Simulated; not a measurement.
The numbers below are computed, except where a source is named.
Pa33+, configuration [Kr] 4d10 4f12 (the NIST ground configuration).

Code: a radial shooting solver on a logarithmic mesh with Libxc functionals. Model: scalar-relativistic Kohn-Sham, PBEsol, spin-polarised, spherical densities, finite nucleus; open shells are filled with parallel spins first (spin-orbit coupling, left out, can overturn this in heavy ions); Fermi nuclear charge, rms radius 5.6995 fm.

Energy parts (Ry):
part                        energy
total                  -53299.2311
kinetic                 62468.6898
electron-nucleus      -130115.8961
Hartree                 15178.1635
exchange-correlation     -830.1883

Orbitals (lengths in bohr, moments of r in powers of bohr; r(90%) holds 90 % of the orbital's charge):
orbital,occ.,eigenvalue (Ry),r(90%)
1s up,1,-8373.068,0.0257
1s down,1,-8373.069,0.0257
2s up,1,-1622.062,0.0910
2s down,1,-1622.053,0.0910
2p up,3,-1366.641,0.0885
2p down,3,-1366.633,0.0885
3s up,1,-464.2026,0.220
3s down,1,-464.0173,0.220
3p up,3,-392.9609,0.230
3p down,3,-392.7661,0.230
3d up,5,-330.1211,0.216
3d down,5,-329.9691,0.216
4s up,1,-170.4706,0.458
4s down,1,-170.2005,0.458
4p up,3,-146.6315,0.493
4p down,3,-146.3788,0.493
4d up,5,-122.4705,0.515
4d down,5,-122.2212,0.516
4f up,7,-97.20502,0.514
4f down,5,-96.92290,0.514

The highest occupied level is 4f down at -1318.7 eV. Spin moment in Bohr magnetons: 2. For comparison, the ionisation energy in NIST's Atomic Spectra Database is 1300 eV (theoretical). In exact Kohn-Sham theory the highest level is minus the ionisation energy, but local and semilocal functionals leave it too shallow, through self-interaction and a potential that decays too fast; potentials with the right tail come closer.

Timing: the calculation behind this took 0.19 s (wall time) on one thread (processor not recorded).
